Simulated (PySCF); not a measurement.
# Electron correlation in Bi⁺ (bismuth, charge +1)

[Xe] 4f14 5d10 6s1 6p3, high-spin 5S determinant (an excited configuration). Calculation: PySCF 2.14, in x2c-TZVPPall; the spin-free X2C one-electron Hamiltonian (Gaussian nucleus). Frozen: [Xe] 4f14 5d10; 4 electrons correlated.

```
  level  correlation energy (mhartree)
   CCSD                         -17.45
    (T)                          -0.17
CCSD(T)                         -17.62
```

Diagnostics: T1 = 0.0019, D1 = 0.0032, largest double amplitude 0.044.

Question: Is a single reference adequate?

Answer: Yes, within this model without spin-orbit coupling: T1 lies below 0.03 and no double amplitude reaches 0.07.

Spin-orbit coupling is strong in this species, so the high-spin LS determinant is a model state.

Cost: the PySCF run behind this took 1.8 s on one thread of Arm Neoverse V2. The host was shared with other jobs, which can slow a run. Work shared with other runs, such as the integrals, isn't counted.
